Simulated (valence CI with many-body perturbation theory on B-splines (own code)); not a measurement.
Values are calculated unless marked as measured or tabulated.
## Energy levels of Cf16+

Method: relativistic CI+MBPT: four valence electrons over a frozen Dirac-Fock core [Xe] 4f14 5d10, radial functions for each j: 7 s, 7 p, 7 d, 7 f, 4 g, 2 h, with the one-electron correlation potential Σ1 (screened to all orders), the two-electron term Σ2, the three-electron term Σ3, Breit, model QED; selected single and double excitations, second order for the rest, scaled by the run's own slope (own B-spline code, finite nucleus).

No measured spectrum was set against this ion. As an estimate, terms of the open shell hold to a few per cent of their energy, and close levels can change places; configurations with another count of f electrons can be misplaced by thousands of cm⁻¹. Among the levels kept, up to 270 cm⁻¹ of a level comes from second order outside the variational space, and about a tenth of that is noise between levels of different J, which matters for small intervals.

Levels 46 to 90 of 217, with energies above the lowest level, (5f5/2 6s^2 6p1/2) J=3. "Leading %" is the weight of the configuration and term that name the level; weights of strongly mixed levels are sums over their largest components and can fall short. In the jj column 3d3/2^4 stands for four electrons in 3d with j = 3/2.

```tsv
No.	Configuration	Term	J	E (cm⁻¹)	Leading %	g	Leading jj	Second component
46	5f3 6s	5I°	5	250080	22	1.108	5f5/2^2 5f7/2 6s (47 %)	14 % 5f3 6s 3G°
47	5f2 6s 6p	5G°	4	250370	17	1.167	5f5/2 5f7/2 6s 6p1/2 (43 %)	9 % 5f3 6s 5G°
48	5f2 6s 6p	5D°	0	250600	69		5f5/2^2 6s 6p1/2 (76 %)	24 % 5f2 6s 6p 3P°
49	5f2 6s 6p	5G°	6	253050	26	1.157	5f5/2 5f7/2 6s 6p1/2 (54 %)	19 % 5f2 6s 6p 3H°
50	5f3 6s	5F°	1	253880	48	0.314	5f5/2^3 6s (36 %)	15 % 5f2 6s 6p 5F°
51	5f2 6s 6p	3I°	5	255290	25	1.002	5f5/2 5f7/2 6s 6p1/2 (73 %)	17 % 5f2 6s 6p 5G°
52	5f2 6s 6p	3H°	4	255710	25	0.998	5f5/2 5f7/2 6s 6p1/2 (57 %)	6 % 5f3 6s 5F°
53	5f3 6s	5F°	2	255910	57	1.068	5f5/2^2 5f7/2 6s (38 %)	10 % 5f3 6s 3D°
54	5f3 6s	5I°	7	256000	79	1.154	5f5/2 5f7/2^2 6s (49 %)	10 % 5f3 6s 3K°
55	5f 6s2 6p	1D	2	256520	56	1.056	5f7/2 6s^2 6p3/2 (86 %)	26 % 5f 6s2 6p 3D
56	5f2 6s 6p	3G°	3	257120	11	0.992	5f5/2 5f7/2 6s 6p1/2 (45 %)	9 % 5f3 6s 5G°
57	5f2 6s 6p	5D°	1	257400	58	1.395	5f5/2 5f7/2 6s 6p1/2 (76 %)	10 % 5f2 6s 6p 5P°
58	5f3 6s	5G°	2	258220	27	1.026	5f5/2 5f7/2 6s 6p1/2 (34 %)	17 % 5f3 6s 5S°
59	5f2 6s 6p	3G°	3	258460	33	1.004	5f5/2 5f7/2 6s 6p1/2 (48 %)	19 % 5f3 6s 5F°
60	5f3 6s	3H°	4	259420	19	1.029	5f5/2^2 5f7/2 6s (40 %)	11 % 5f3 6s 3G°
61	5f3 6s	5G°	2	260300	49	0.716	5f5/2^3 6s (34 %)	8 % 5f3 6s 5F°
62	5f3 6s	5F°	3	261270	48	1.175	5f5/2^2 5f7/2 6s (47 %)	9 % 5f3 6s 3G°
63	5f3 6s	3I°	5	262070	49	0.948	5f5/2^2 5f7/2 6s (44 %)	11 % 5f2 6s 6p 3I°
64	5f2 6s 6p	5D°	4	262850	28	1.244	5f5/2 5f7/2 6s 6p1/2 (53 %)	15 % 5f2 6s 6p 3F°
65	5f3 6s	3P°	1	263090	20	1.237	5f5/2^2 5f7/2 6s (47 %)	14 % 5f3 6s 5F°
66	5f2 6s 6p	3K°	6	263210	27	0.984	5f5/2 5f7/2 6s 6p1/2 (36 %)	26 % 5f3 6s 3K°
67	5f2 6s 6p	3I°	7	263230	35	1.175	5f5/2 5f7/2 6s 6p1/2 (48 %)	26 % 5f2 6s 6p 5H°
68	5f2 6s 6p	5D°	2	263470	14	1.092	5f5/2 5f7/2 6s 6p1/2 (66 %)	14 % 5f2 6s 6p 3F°
69	5f3 6s	5G°	3	264250	61	0.976	5f5/2^2 5f7/2 6s (50 %)	6 % 5f3 6s 3G°
70	5f3 6s	5F°	4	264310	22	1.118	5f5/2 5f7/2 6s 6p1/2 (40 %)	14 % 5f2 6s 6p 3H°
71	5f3 6s	5I°	8	265210	75	1.214	5f5/2 5f7/2^2 6s (48 %)	22 % 5f3 6s 3K°
72	5f2 6s 6p	5P°	1	266520	28	1.785	5f5/2^2 6s 6p1/2 (51 %)	27 % 5f2 6s 6p 3S°
73	5f3 6s	5F°	5	266630	28	1.190	5f5/2^2 5f7/2 6s (48 %)	23 % 5f3 6s 3G°
74	5f2 6s 6p	3D°	3	269120	15	1.215	5f5/2 5f7/2 6s 6p1/2 (49 %)	14 % 5f3 6s 3D°
75	5f3 6s	5G°	4	269580	44	1.126	5f5/2^2 5f7/2 6s (50 %)	18 % 5f3 6s 5F°
76	5f2 6s 6p	3I°	5	271080	18	1.012	5f5/2 5f7/2 6s 6p1/2 (58 %)	14 % 5f3 6s 3H°
77	5f3 6s	5F°	4	271360	21	1.204	5f7/2^2 6s 6p1/2 (40 %)	18 % 5f2 6s 6p 3F°
78	5f3 6s	3G°	3	272640	26	0.943	5f5/2^2 5f7/2 6s (34 %)	9 % 5f2 6s 6p 3G°
79	5f3 6s	5D°	2	272870	20	1.188	5f5/2^2 5f7/2 6s (25 %)	15 % 5f3 6s 3D°
80	5f3 6s	3I°	6	273190	24	1.031	5f5/2^2 5f7/2 6s (50 %)	21 % 5f3 6s 3K°
81	5f3 6s	5G°	4	273520	31	1.009	5f5/2^2 5f7/2 6s (49 %)	19 % 5f3 6s 3H°
82	5f3 6s	3K°	7	273720	36	1.071	5f5/2 5f7/2^2 6s (34 %)	12 % 5f3 6s 3I°
83	5f3 6s	5D°	0	274080	54		5f5/2^2 5f7/2 6s (91 %)	39 % 5f3 6s 3P°
84	5f2 6s 6p	3I°	6	274340	15	1.078	5f5/2 5f7/2 6s 6p1/2 (42 %)	14 % 5f3 6s 3H°
85	5f2 6s 6p	3F°	2	275060	15	1.115	5f5/2 5f7/2 6s 6p1/2 (27 %)	9 % 5f3 6s 3D°
86	5f3 6s	5F°	5	275200	21	1.145	5f5/2 5f7/2^2 6s (50 %)	20 % 5f3 6s 5G°
87	5f3 6s	5S°	2	275390	21	1.215	5f5/2 5f7/2 6s 6p1/2 (43 %)	14 % 5f2 6s 6p 3F°
88	5f3 6s	5D°	1	277240	57	1.310	5f5/2^2 5f7/2 6s (76 %)	11 % 5f3 6s 3D°
89	5f3 6s	5G°	5	278710	37	1.164	5f5/2 5f7/2^2 6s (44 %)	15 % 5f3 6s 3H°
90	5f3 6s	3G°	3	279290	33	0.984	5f5/2^2 5f7/2 6s (36 %)	7 % 5f2 6s 6p 1F°
```

Where two levels of one J and parity lie close, their mixing, g and order are uncertain.

Time and hardware: the run behind this took 5.9 min of wall time on one thread of Intel Xeon at 2.3 GHz. The host was shared with other jobs.
